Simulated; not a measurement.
Q: Species: the radium ion Ra1.3+. Configuration: [Rn] 7s0.7 (fractional occupations, a model configuration). All-electron calculation, Dirac Kohn-Sham, PBE, spin-unpolarised, spherical densities, finite nucleus; Fermi nuclear charge, rms radius 5.7211 fm. Program: a radial shooting solver on a logarithmic mesh with Libxc functionals. Some entries of the table are withheld. Estimate them.

orbital  occ.  eigenvalue (hartree)  <r> (bohr)
1s1/2       2             -3818.537     0.01457
2s1/2       2             -701.3253     0.06046
2p1/2       2             -675.7899     0.04921
2p3/2       4             -562.7875     0.05890
3s1/2       2             -174.1438         (1)
3p1/2       2             -162.4370      0.1480
3p3/2       4             -136.7154      0.1655
3d3/2       4             -117.6834      0.1431
3d5/2       6             -112.3487      0.1484
4s1/2       2             -42.92146      0.3438
4p1/2       2             -37.69995      0.3430
4p3/2       4             -31.15226      0.3786
4d3/2       4             -22.69820         (2)
4d5/2       6             -21.48169         (3)
4f5/2       6             -10.41683      0.3850
4f7/2       8             -10.11437      0.3907
5s1/2       2              -9.13779      0.7326
5p1/2       2              -7.19357      0.7682
5p3/2       4              -5.75792      0.8494
5d3/2       4              -2.92940      0.9790
5d5/2       6              -2.72549       1.010
6s1/2       2              -1.55249       1.676
6p1/2       2              -1.03735       1.907
6p3/2       4              -0.82807       2.151
7s1/2     0.7              -0.33523       4.204

A: 
(1) 3s1/2 <r> (bohr): 0.1572
(2) 4d3/2 <r> (bohr): 0.3779
(3) 4d5/2 <r> (bohr): 0.3888

Timing: the calculation behind this needed 0.13 s of wall time on one thread (processor not recorded).
